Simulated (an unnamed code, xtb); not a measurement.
One start relaxed at several levels (xtb for GFN2-xTB, else the unnamed code in def2-TZVP; the unnamed code runs restricted): Ga(Me)3 (intended: SMILES [CH3][Ga]([CH3])[CH3]), every atom displaced at random, sigma 0.30 A.

```xyz
13

Ga    -0.1187    -0.0068     0.4530
C      0.9050    -1.4016     0.9090
H      2.0027    -1.8511    -0.3861
H      1.3563    -2.2898     0.5632
H      2.0002    -0.9218     0.8248
C     -2.2202    -0.6478    -0.1467
H     -1.8231    -0.3916    -0.9101
H     -2.3488    -0.1213     0.6667
H     -1.7263    -1.6085    -0.1805
C      0.4519     2.2532    -0.7246
H     -0.3868     2.5186     0.0758
H      1.0627     2.1481    -1.2463
H      0.8450     2.3202     0.1019
```
Charge 0, spin multiplicity 1.

Bonds are judged by distance (1.2 times the sum of covalent radii, 1.32 for bridging hydrogen, 1.5 where pieces are held stiffly; atoms across a flat four-ring of two O, N, S or halogen bridges, and doubly bridged s-block atoms, are not joined).

```json
[
 {"level": "GFN2-xTB", "first stationary point": "minimum", "lowering from it (kcal/mol)": "0.0", "final structure": "same bonds", "point group": "C1", "C–Ga bonds (Å)": "2.046", "C–H bonds (Å)": "1.093 to 1.094", "lowest mode (cm⁻¹)": "34", "rough cost (core-s, shared machine)": "-"},
 {"level": "PBE", "first stationary point": "very flat minimum (lowest mode 12 cm⁻¹; its symmetry is not resolved)", "lowering from it (kcal/mol)": "0.0", "final structure": "same bonds", "point group": "C1", "C–Ga bonds (Å)": "1.991", "C–H bonds (Å)": "1.098 to 1.102", "lowest mode (cm⁻¹)": "12", "rough cost (core-s, shared machine)": "300"},
 {"level": "B3LYP (VWN5)", "first stationary point": "very flat minimum (lowest mode 19 cm⁻¹; its symmetry is not resolved)", "lowering from it (kcal/mol)": "0.0", "final structure": "same bonds", "point group": "C1", "C–Ga bonds (Å)": "…", "C–H bonds (Å)": "…", "lowest mode (cm⁻¹)": "19", "rough cost (core-s, shared machine)": "600"}
]
```

**Question.** Estimate the withheld B3LYP (VWN5) entries.

**Answer.** 
- B3LYP (VWN5), C–Ga bonds (Å): 1.993
- B3LYP (VWN5), C–H bonds (Å): 1.090 to 1.094
